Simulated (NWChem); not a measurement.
```tsv
	SMILES	formula	geometry optimised at
A	C/C=N/B(F)F	C2H4BF2N	B3LYP/6-31G* (spherical d)
B	C=CC(F)F	C3H4F2	B3LYP/6-31G* (spherical d)
C	N[SiH2]C(=C)F	C2H6FNSi	B3LYP/6-31G* (spherical d)
D	CN(C)[Si]F	C2H6FNSi, singlet	B3LYP/6-31G* (spherical d)
```

Question: Rank by dipole moment, lowest first, as NWChem gives it at PBE/def2-SVP. Flexible species stand in one conformer each, which need not be the lowest.

Answer: C (1.31 D), B (1.87 D), D (2.59 D), A (3.36 D)
